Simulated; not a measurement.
The berkelium ion Bk+, 96 electrons, occupied as [Rn] 5f9 7s1.

All-electron calculation, Dirac Kohn-Sham, Slater X-alpha with alpha = 0.913, spin-unpolarised, spherical densities, point nucleus; open shells fill j = l - 1/2 first. Program: a radial shooting solver on a logarithmic mesh with Libxc functionals.

Energy parts (hartree):
| part | energy |
|---|---|
| total | -32389.0275 |
| kinetic | 41075.7625 |
| electron-nucleus | -84776.2606 |
| Hartree | 12003.9996 |
| exchange | -692.5289 |

Orbitals (lengths in bohr, moments of r in powers of bohr; r(90%) holds 90 % of the orbital's charge):
[
 {"orbital": "1s1/2", "occ.": "2", "eigenvalue (hartree)": "-4863.977", "<r^2>": "0.0002235", "<r^4>": "1.457e-07", "r(90%)": "0.0234", "<1/r>": "136.2"},
 {"orbital": "2s1/2", "occ.": "2", "eigenvalue (hartree)": "-929.6152", "<r^2>": "0.003260", "<r^4>": "0.00001917", "r(90%)": "0.0824", "<1/r>": "34.87"},
 {"orbital": "2p1/2", "occ.": "2", "eigenvalue (hartree)": "-898.5275", "<r^2>": "0.002217", "<r^4>": "0.00001077", "r(90%)": "0.0710", "<1/r>": "34.74"},
 {"orbital": "2p3/2", "occ.": "4", "eigenvalue (hartree)": "-713.4708", "<r^2>": "0.003374", "<r^4>": "0.00002240", "r(90%)": "0.0856", "<1/r>": "24.28"},
 {"orbital": "3s1/2", "occ.": "2", "eigenvalue (hartree)": "-239.4473", "<r^2>": "0.02111", "<r^4>": "0.0006792", "r(90%)": "0.200", "<1/r>": "12.60"},
 {"orbital": "3p1/2", "occ.": "2", "eigenvalue (hartree)": "-225.2121", "<r^2>": "0.01885", "<r^4>": "0.0005694", "r(90%)": "0.192", "<1/r>": "12.49"},
 {"orbital": "3p3/2", "occ.": "4", "eigenvalue (hartree)": "-181.8766", "<r^2>": "0.02488", "<r^4>": "0.0009690", "r(90%)": "0.219", "<1/r>": "9.707"},
 {"orbital": "3d3/2", "occ.": "4", "eigenvalue (hartree)": "-159.7414", "<r^2>": "0.01851", "<r^4>": "0.0006025", "r(90%)": "0.195", "<1/r>": "9.617"},
 {"orbital": "3d5/2", "occ.": "6", "eigenvalue (hartree)": "-151.2097", "<r^2>": "0.02010", "<r^4>": "0.0006991", "r(90%)": "0.203", "<1/r>": "9.090"},
 {"orbital": "4s1/2", "occ.": "2", "eigenvalue (hartree)": "-63.32799", "<r^2>": "0.09656", "<r^4>": "0.01335", "r(90%)": "0.419", "<1/r>": "5.411"},
 {"orbital": "4p1/2", "occ.": "2", "eigenvalue (hartree)": "-56.78025", "<r^2>": "0.09557", "<r^4>": "0.01337", "r(90%)": "0.420", "<1/r>": "5.295"},
 {"orbital": "4p3/2", "occ.": "4", "eigenvalue (hartree)": "-45.12918", "<r^2>": "0.1216", "<r^4>": "0.02149", "r(90%)": "0.472", "<1/r>": "4.341"},
 {"orbital": "4d3/2", "occ.": "4", "eigenvalue (hartree)": "-34.83231", "<r^2>": "0.1190", "<r^4>": "0.02170", "r(90%)": "0.475", "<1/r>": "4.170"},
 {"orbital": "4d5/2", "occ.": "6", "eigenvalue (hartree)": "-32.72341", "<r^2>": "0.1270", "<r^4>": "0.02464", "r(90%)": "0.491", "<1/r>": "3.985"},
 {"orbital": "4f5/2", "occ.": "6", "eigenvalue (hartree)": "-19.11819", "<r^2>": "0.1164", "<r^4>": "0.02364", "r(90%)": "0.487", "<1/r>": "3.743"},
 {"orbital": "4f7/2", "occ.": "8", "eigenvalue (hartree)": "-18.53957", "<r^2>": "0.1201", "<r^4>": "0.02511", "r(90%)": "0.494", "<1/r>": "3.673"},
 {"orbital": "5s1/2", "occ.": "2", "eigenvalue (hartree)": "-14.64409", "<r^2>": "0.3995", "<r^4>": "0.2232", "r(90%)": "0.843", "<1/r>": "2.445"},
 {"orbital": "5p1/2", "occ.": "2", "eigenvalue (hartree)": "-11.98419", "<r^2>": "0.4280", "<r^4>": "0.2606", "r(90%)": "0.878", "<1/r>": "2.332"},
 {"orbital": "5p3/2", "occ.": "4", "eigenvalue (hartree)": "-9.02994", "<r^2>": "0.5460", "<r^4>": "0.4248", "r(90%)": "0.991", "<1/r>": "1.967"},
 {"orbital": "5d3/2", "occ.": "4", "eigenvalue (hartree)": "-5.14632", "<r^2>": "0.6677", "<r^4>": "0.6704", "r(90%)": "1.11", "<1/r>": "1.749"},
 {"orbital": "5d5/2", "occ.": "6", "eigenvalue (hartree)": "-4.70453", "<r^2>": "0.7169", "<r^4>": "0.7749", "r(90%)": "1.15", "<1/r>": "1.676"},
 {"orbital": "6s1/2", "occ.": "2", "eigenvalue (hartree)": "-2.34696", "<r^2>": "1.938", "<r^4>": "5.418", "r(90%)": "1.87", "<1/r>": "1.022"},
 {"orbital": "6p1/2", "occ.": "2", "eigenvalue (hartree)": "-1.56059", "<r^2>": "2.424", "<r^4>": "8.790", "r(90%)": "2.12", "<1/r>": "0.9051"},
 {"orbital": "6p3/2", "occ.": "4", "eigenvalue (hartree)": "-1.09348", "<r^2>": "3.369", "<r^4>": "17.26", "r(90%)": "2.51", "<1/r>": "0.7469"},
 {"orbital": "5f5/2", "occ.": "6", "eigenvalue (hartree)": "-0.52233", "<r^2>": "1.665", "<r^4>": "6.174", "r(90%)": "1.87", "<1/r>": "1.153"},
 {"orbital": "5f7/2", "occ.": "3", "eigenvalue (hartree)": "-0.46400", "<r^2>": "1.795", "<r^4>": "7.396", "r(90%)": "1.95", "<1/r>": "1.118"},
 {"orbital": "7s1/2", "occ.": "1", "eigenvalue (hartree)": "-0.36698", "<r^2>": "13.52", "<r^4>": "271.4", "r(90%)": "5.01", "<1/r>": "0.3617"}
]

The highest occupied level is 7s1/2 at -9.986 eV. The density falls to 0.001 e/bohr^3 at r = 4.35 bohr. Summed over all electrons, <r^2> = 66.07 bohr^2, which gives a Langevin (diamagnetic) susceptibility term of -52.3 x 10^-6 cm^3/mol.

The calculation behind this took 0.29 s (wall time) on one thread (processor not recorded).
